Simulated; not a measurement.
The multiplicity was assumed; other spin states weren't computed.

B3LYP has the VWN-RPA correlation part, as in Gaussian. 

Cartesian coordinates (Å):
```xyz
36

B     -4.8356    -0.0022    -0.5014
B     -4.1501     1.4197    -0.2994
B     -3.3078     2.8818    -0.2968
B     -2.4207     4.1880    -0.4958
B     -4.1480    -1.4235    -0.3019
B     -3.3261    -0.0016     0.1484
B     -2.5189     1.4525     0.3347
B     -1.6644     2.8793     0.1492
B     -0.8463     4.3050    -0.2956
B     -3.3037    -2.8845    -0.3010
B     -2.5166    -1.4547     0.3307
B     -1.6625    -0.0009     0.6134
B     -0.8316     1.4384     0.6100
B     -0.0016     2.9079     0.3363
B      0.8410     4.3054    -0.2973
B     -2.4152    -4.1898    -0.4994
B     -1.6613    -2.8814     0.1489
B     -0.8305    -1.4398     0.6126
B      0.8303     1.4399     0.6126
B      1.6612     2.8814     0.1489
B      2.4153     4.1898    -0.4993
B     -0.8410    -4.3054    -0.2971
B      0.0015    -2.9079     0.3365
B      0.8315    -1.4384     0.6105
B      1.6624     0.0010     0.6136
B      2.5165     1.4548     0.3311
B      3.3037     2.8845    -0.3007
B      0.8463    -4.3050    -0.2950
B      1.6644    -2.8793     0.1499
B      2.5188    -1.4524     0.3353
B      3.3260     0.0016     0.1490
B      4.1481     1.4235    -0.3012
B      2.4208    -4.1880    -0.4949
B      3.3078    -2.8818    -0.2959
B      4.1502    -1.4197    -0.2985
B      4.8357     0.0022    -0.5004
```
Charge 0, spin multiplicity 1.

**Question.** Give the total energy, HOMO–LUMO gap and vertical electron affinity (Delta-SCF) at the level B3LYP-D3(BJ)/def2-SVPD // PBE0-D3(BJ)/def2-SVP.

**Answer.** 
The total energy is -24323.29 eV and the HOMO–LUMO gap is 1.93 eV. The vertical electron affinity (Delta-SCF) comes out as 2.84 eV.
